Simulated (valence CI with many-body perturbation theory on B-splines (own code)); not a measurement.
## Forbidden lines of Cn VIII

Computed by configuration interaction combined with many-body perturbation theory (CI+MBPT): five valence electrons over a frozen Dirac-Fock core [Rn] 5f14, a basis of 7 s, 7 p, 8 d, 6 f, 4 g, 1 h functions for each j, with the one-electron correlation potential Σ1, the two-electron term Σ2, the three-electron term Σ3, Breit, model QED; selected CI, second order for the rest, scaled by the run's own slope (own B-spline code, finite nucleus).

No measured levels were compared; by estimate terms of the open shell hold to 2 to 4 % of their energy, and close levels can change places; different configurations can be misplaced against each other by 1,000 to 8,000 cm⁻¹. Core correlation moves these levels by up to 12000 cm⁻¹, and in measured spectra 5 to 20 % of such shifts remained as error; rates that hang on mixing are uncertain with them. Among the levels kept, up to 930 cm⁻¹ of a level comes from second order outside the variational space, and about a tenth of that is noise between levels of different J, which matters for small intervals. Only levels of the ground parity were solved; by the run's estimate the other parity begins above the list, which can be wrong where configurations are misplaced. The start configuration was taken from a lighter ion of the sequence.

Lines 1 to 50 of 120 in falling wavelength, among levels below 16.751 eV, chosen from the decays that carry over 1 % of a level's rate. Wavelengths and rates use the calculated energies, so an error of 2000 cm⁻¹ moves a line at 1713 nm by 34 % and its rate by three times that or more. Electric multipoles are in the length gauge, E1 and E2 with the static RPA response of the core. S is in atomic units (e²a₀⁴ for E2 and M2, e²a₀⁶ for E3), for M1 in squared Bohr magnetons. Weak lines are less certain than strong ones. Lines between different terms over intervals too small for the method are left out, as are lines whose strength nearly cancels.

Levels are named by their leading jj configuration (3d3/2^4 stands for four electrons in 3d with j = 3/2), which in mixed levels can hold well under half, so a name can repeat and another be missing. Letters in brackets count levels of one name in rising energy.

```
λ vac (nm)                         Upper                         Lower  Type   A (s⁻¹)  S (a.u.)
      3676       (6d3/2^3 6d5/2^2) J=9/2      (6d3/2^3 6d5/2^2) J=11/2    M1  2.22e-01  4.08e+00
      3024      (6d3/2^3 6d5/2^2) J=11/2   (6d3/2^3 6d5/2^2) J=7/2 [a]    E2  1.81e-07  4.91e-02
      1713       (6d3/2^3 6d5/2^2) J=1/2   (6d3/2^3 6d5/2^2) J=3/2 [a]    M1  5.65e+00  2.10e+00
      1666      (6d3/2^2 6d5/2^3) J=13/2      (6d3/2^2 6d5/2^3) J=11/2    M1  1.44e+00  3.45e+00
      1659       (6d3/2^3 6d5/2^2) J=9/2   (6d3/2^3 6d5/2^2) J=7/2 [a]    M1  2.81e+00  4.76e+00
      1628   (6d3/2^3 6d5/2^2) J=5/2 [b]   (6d3/2^3 6d5/2^2) J=3/2 [a]    M1  2.45e+00  2.35e+00
      1586   (6d3/2^3 6d5/2^2) J=7/2 [b]   (6d3/2^3 6d5/2^2) J=5/2 [b]    M1  2.02e+00  2.39e+00
      1043  (6d3/2^3 6d5/2 7s) J=5/2 [a]  (6d3/2^3 6d5/2 7s) J=3/2 [a]    M1  2.06e+01  5.19e+00
     868.4   (6d3/2^3 6d5/2^2) J=7/2 [a]   (6d3/2^3 6d5/2^2) J=5/2 [a]    M1  1.83e+01  3.55e+00
     847.1   (6d3/2^2 6d5/2^3) J=1/2 [a]   (6d3/2^3 6d5/2^2) J=3/2 [b]    M1  1.21e+01  5.45e-01
     787.3   (6d3/2^2 6d5/2^3) J=3/2 [b]   (6d3/2^2 6d5/2^3) J=3/2 [a]    M1  5.81e+00  4.21e-01
     770.3   (6d3/2^3 6d5/2^2) J=7/2 [b]   (6d3/2^3 6d5/2^2) J=7/2 [a]    M1  6.22e+00  8.44e-01
     712.4   (6d3/2^2 6d5/2^3) J=5/2 [b]   (6d3/2^2 6d5/2^3) J=5/2 [a]    M1  9.15e+00  7.36e-01
     699.6   (6d3/2^2 6d5/2^3) J=7/2 [b]   (6d3/2^2 6d5/2^3) J=7/2 [a]    M1  9.33e+00  9.48e-01
     698.8   (6d3/2^2 6d5/2^3) J=1/2 [b]   (6d3/2^2 6d5/2^3) J=3/2 [a]    M1  2.40e+01  6.07e-01
     690.5   (6d3/2^2 6d5/2^3) J=9/2 [c]   (6d3/2^2 6d5/2^3) J=9/2 [b]    M1  2.11e+01  2.58e+00
     680.4   (6d3/2^2 6d5/2^3) J=5/2 [b]   (6d3/2^3 6d5/2^2) J=3/2 [b]    M1  1.59e+01  1.11e+00
     627.7   (6d3/2^3 6d5/2^2) J=3/2 [b]   (6d3/2^3 6d5/2^2) J=5/2 [b]    M1  1.37e+01  5.04e-01
     615.9   (6d3/2^3 6d5/2^2) J=3/2 [b]       (6d3/2^3 6d5/2^2) J=1/2    M1  4.86e+00  1.69e-01
     563.5  (6d3/2^3 6d5/2 7s) J=3/2 [a]   (6d3/2^2 6d5/2^3) J=1/2 [a]    M1  5.31e+01  1.41e+00
     549.7   (6d3/2^3 6d5/2^2) J=5/2 [b]   (6d3/2^3 6d5/2^2) J=5/2 [a]    M1  7.86e+01  2.90e+00
     496.1   (6d3/2^2 6d5/2^3) J=9/2 [a]   (6d3/2^3 6d5/2^2) J=7/2 [b]    M1  6.17e+01  2.79e+00
     453.0   (6d3/2^3 6d5/2^2) J=3/2 [b]   (6d3/2^3 6d5/2^2) J=3/2 [a]    M1  2.04e+01  2.81e-01
     449.8  (6d3/2^3 6d5/2 7s) J=3/2 [a]            (6d3/2^4 7s) J=1/2    M1  2.54e+02  3.42e+00
     432.7   (6d3/2^2 6d5/2^3) J=7/2 [a]   (6d3/2^3 6d5/2^2) J=5/2 [b]    M1  1.16e+02  2.79e+00
     432.3   (6d3/2^2 6d5/2^3) J=5/2 [c]   (6d3/2^3 6d5/2^2) J=3/2 [b]    M1  1.42e+02  2.54e+00
     429.8   (6d3/2^2 6d5/2^3) J=5/2 [a]   (6d3/2^3 6d5/2^2) J=7/2 [a]    M1  9.38e+01  1.66e+00
     425.0   (6d3/2^3 6d5/2^2) J=5/2 [a]         (6d3/2^4 6d5/2) J=5/2    M1  5.07e+02  8.66e+00
     424.5            (6d3/2^4 7s) J=1/2       (6d3/2^3 6d5/2^2) J=1/2    M1  1.11e+02  6.30e-01
     420.9   (6d3/2^2 6d5/2^3) J=7/2 [a]       (6d3/2^3 6d5/2^2) J=9/2    M1  1.53e+02  3.37e+00
     411.1   (6d3/2^2 6d5/2^3) J=5/2 [b]   (6d3/2^3 6d5/2^2) J=7/2 [b]    M1  7.01e+01  1.08e+00
     408.2   (6d3/2^3 6d5/2^2) J=7/2 [b]   (6d3/2^3 6d5/2^2) J=5/2 [a]    M1  5.33e-01  1.08e-02
     391.4  (6d3/2^3 6d5/2 7s) J=5/2 [a]   (6d3/2^2 6d5/2^3) J=3/2 [a]    M1  5.28e+01  7.04e-01
     390.1   (6d3/2^2 6d5/2^3) J=3/2 [b]   (6d3/2^2 6d5/2^3) J=5/2 [a]    M1  2.19e+01  1.93e-01
     374.9      (6d3/2^2 6d5/2^3) J=11/2       (6d3/2^3 6d5/2^2) J=9/2    M1  7.79e+01  1.83e+00
     356.6   (6d3/2^2 6d5/2^3) J=1/2 [a]       (6d3/2^3 6d5/2^2) J=1/2    M1  2.34e+02  7.87e-01
     340.2            (6d3/2^4 7s) J=1/2   (6d3/2^3 6d5/2^2) J=3/2 [a]    M1  2.40e+02  7.02e-01
     340.2      (6d3/2^2 6d5/2^3) J=11/2      (6d3/2^3 6d5/2^2) J=11/2    M1  4.33e+02  7.58e+00
     338.7   (6d3/2^2 6d5/2^3) J=3/2 [a]   (6d3/2^3 6d5/2^2) J=5/2 [b]    M1  2.18e+02  1.26e+00
     335.7   (6d3/2^2 6d5/2^3) J=7/2 [a]   (6d3/2^3 6d5/2^2) J=7/2 [a]    M1  2.48e+02  2.78e+00
     335.3   (6d3/2^2 6d5/2^3) J=3/2 [a]       (6d3/2^3 6d5/2^2) J=1/2    M1  7.07e+01  3.95e-01
     335.2   (6d3/2^2 6d5/2^3) J=9/2 [a]      (6d3/2^3 6d5/2^2) J=11/2    M1  1.58e+02  2.20e+00
     326.5   (6d3/2^2 6d5/2^3) J=5/2 [b]   (6d3/2^3 6d5/2^2) J=5/2 [b]    M1  3.24e+02  2.51e+00
     321.6   (6d3/2^2 6d5/2^3) J=7/2 [b]   (6d3/2^3 6d5/2^2) J=7/2 [b]    M1  4.13e+01  4.07e-01
     312.9  (6d3/2^3 6d5/2 7s) J=5/2 [a]   (6d3/2^2 6d5/2^3) J=7/2 [a]    M1  1.47e+02  9.98e-01
     312.2   (6d3/2^2 6d5/2^3) J=9/2 [b]   (6d3/2^3 6d5/2^2) J=7/2 [b]    M1  8.40e+01  9.47e-01
     305.3   (6d3/2^2 6d5/2^3) J=5/2 [c]   (6d3/2^3 6d5/2^2) J=7/2 [b]    M1  2.54e+02  1.61e+00
     301.8   (6d3/2^2 6d5/2^3) J=9/2 [a]   (6d3/2^3 6d5/2^2) J=7/2 [a]    M1  2.43e+02  2.48e+00
     295.2   (6d3/2^2 6d5/2^3) J=1/2 [a]   (6d3/2^3 6d5/2^2) J=3/2 [a]    M1  2.61e+02  4.97e-01
     293.1   (6d3/2^3 6d5/2^2) J=3/2 [b]   (6d3/2^3 6d5/2^2) J=5/2 [a]    M1  2.38e+01  8.89e-02
```

Time and hardware: the calculation behind this needed 11 min on one thread of Intel Xeon at 2.3 GHz. The host was shared with other jobs.
